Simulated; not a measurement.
Basis sets compared for VCp2(SMe)2 (C₁₂H₁₆S₂V). Total charge 0; doublet. Geometry r2SCAN-D4/def2-SVP. The program on 2 threads of AMD EPYC 7R13 on a shared host and a share (18 GiB) of an NVIDIA H100 80GB HBM3; times are rough, and most runs start from earlier orbitals.

```tsv
atom	x (Å)	y (Å)	z (Å)
C1	-2.136	-0.590	-1.167
C2	-2.625	-0.356	0.156
C3	-2.077	-1.339	1.011
C4	-1.264	-2.197	0.214
C5	-1.316	-1.741	-1.128
C6	-1.063	2.039	-0.329
C7	0.231	1.871	-0.876
C8	1.139	1.695	0.208
C9	0.399	1.752	1.415
C10	-0.966	1.939	1.088
C11	2.425	-0.594	2.268
C12	1.616	-0.506	-2.653
S13	0.707	-1.148	2.080
S14	1.579	-1.098	-0.932
V15	-0.329	-0.087	0.179
H16	-2.367	0.001	-2.054
H17	-3.287	0.454	0.458
H18	-2.225	-1.415	2.088
H19	-0.663	-3.028	0.576
H20	-0.786	-2.185	-1.967
H21	-1.977	2.205	-0.898
H22	0.483	1.876	-1.935
H23	2.208	1.511	0.120
H24	0.793	1.643	2.422
H25	-1.788	1.996	1.801
H26	2.967	-0.707	1.315
H27	2.891	-1.243	3.024
H28	2.509	0.450	2.615
H29	2.318	-1.148	-3.209
H30	1.974	0.533	-2.743
H31	0.631	-0.582	-3.147
```

Single mean-field runs in def2-TZVP are fitted with def2-universal-jkfit. Another isomer (doublet) lies 0.70 eV lower at PBE0-D4/def2-TZVP; other spin states weren't run for this one.

Binding counts from free atoms (C triplet, S triplet, V quartet, H doublet) in the same basis, without a counterpoise term.

```json
{"level": "PBE-D4/def2-SVP", "functions": "315", "energy (Eh)": "-2205.5355", "HOMO (eV)": "-3.80", "LUMO (eV)": "-2.70", "binding per atom (eV)": "–", "wall time": "5.5 s"}
{"level": "PBE0-D4/def2-SVP", "functions": "315", "energy (Eh)": "-2205.6481", "HOMO (eV)": "-5.15", "LUMO (eV)": "-1.67", "binding per atom (eV)": "4.64", "wall time": "5.5 s"}
```

Estimate the rows for PBE-D4/def2-TZVP (with forces), PBE0-D4/def2-TZVP.


```json
{"level": "PBE-D4/def2-TZVP (with forces)", "functions": "587", "energy (Eh)": "-2206.4312", "HOMO (eV)": "-3.91", "LUMO (eV)": "-2.82", "binding per atom (eV)": "–", "wall time": "7 s"}
{"level": "PBE0-D4/def2-TZVP", "functions": "587", "energy (Eh)": "-2206.5330", "HOMO (eV)": "-5.25", "LUMO (eV)": "-1.68", "binding per atom (eV)": "–", "wall time": "6 s"}
```
